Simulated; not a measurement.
Th3+, configuration [Rn] 5f1.

Method: Dirac Kohn-Sham, PBE, spin-unpolarised, spherical densities, point nucleus; open shells fill j = l - 1/2 first; computed with a radial shooting solver on a logarithmic mesh with Libxc functionals.

Energy parts (hartree):
| part | energy |
|---|---|
| total | -26535.2174 |
| kinetic | 32187.6918 |
| electron-nucleus | -68135.2855 |
| Hartree | 9871.5605 |
| exchange-correlation | -459.1842 |

Orbitals (lengths in bohr, moments of r in powers of bohr; r(90%) holds 90 % of the orbital's charge):
| orbital | occ. | eigenvalue (hartree) | r(90%) | <r^4> | <r> | small-component weight |
|---|---|---|---|---|---|---|
| 1s1/2 | 2 | -4036.363 | 0.0260 | 2.195e-07 | 0.01409 | 1.21e-01 |
| 2s1/2 | 2 | -748.1514 | 0.0923 | 0.00003014 | 0.05841 | 2.84e-02 |
| 2p1/2 | 2 | -720.7466 | 0.0801 | 0.00001738 | 0.04745 | 2.85e-02 |
| 2p3/2 | 4 | -594.5144 | 0.0933 | 0.00003171 | 0.05741 | 2.43e-02 |
| 3s1/2 | 2 | -187.9359 | 0.224 | 0.001075 | 0.1520 | 9.73e-03 |
| 3p1/2 | 2 | -175.5298 | 0.216 | 0.0009162 | 0.1430 | 9.67e-03 |
| 3p3/2 | 4 | -146.6156 | 0.241 | 0.001421 | 0.1610 | 8.44e-03 |
| 3d3/2 | 4 | -126.8877 | 0.216 | 0.0009056 | 0.1390 | 8.33e-03 |
| 3d5/2 | 6 | -120.9581 | 0.223 | 0.001028 | 0.1443 | 8.02e-03 |
| 4s1/2 | 2 | -47.72217 | 0.475 | 0.02212 | 0.3314 | 3.49e-03 |
| 4p1/2 | 2 | -42.17893 | 0.479 | 0.02270 | 0.3303 | 3.39e-03 |
| 4p3/2 | 4 | -34.72789 | 0.529 | 0.03397 | 0.3663 | 2.92e-03 |
| 4d3/2 | 4 | -25.87440 | 0.540 | 0.03627 | 0.3643 | 2.71e-03 |
| 4d5/2 | 6 | -24.49714 | 0.556 | 0.04061 | 0.3753 | 2.59e-03 |
| 4f5/2 | 6 | -12.88464 | 0.572 | 0.04572 | 0.3677 | 2.25e-03 |
| 4f7/2 | 8 | -12.53359 | 0.580 | 0.04835 | 0.3732 | 2.20e-03 |
| 5s1/2 | 2 | -11.00395 | 0.987 | 0.4179 | 0.6983 | 1.09e-03 |
| 5p1/2 | 2 | -8.89824 | 1.04 | 0.5113 | 0.7293 | 9.97e-04 |
| 5p3/2 | 4 | -7.19518 | 1.15 | 0.7738 | 0.8089 | 8.38e-04 |
| 5d3/2 | 4 | -4.12709 | 1.34 | 1.389 | 0.9168 | 6.51e-04 |
| 5d5/2 | 6 | -3.87802 | 1.38 | 1.576 | 0.9457 | 6.17e-04 |
| 6s1/2 | 2 | -2.38105 | 2.19 | 10.12 | 1.546 | 2.62e-04 |
| 6p1/2 | 2 | -1.78179 | 2.47 | 16.11 | 1.724 | 2.10e-04 |
| 6p3/2 | 4 | -1.49761 | 2.76 | 25.34 | 1.932 | 1.68e-04 |
| 5f5/2 | 1 | -0.83847 | 2.53 | 18.11 | 1.569 | 2.45e-04 |
| 5f7/2 | 0 | -0.81525 | 2.59 | 19.91 | 1.606 | 2.34e-04 |

The highest occupied level is 5f5/2 at -22.816 eV. Summed over all electrons, <r^2> = 52.27 bohr^2, which gives a Langevin (diamagnetic) susceptibility term of -41.4 x 10^-6 cm^3/mol.

Run time: the run behind this took 0.21 s on one thread (processor not recorded).
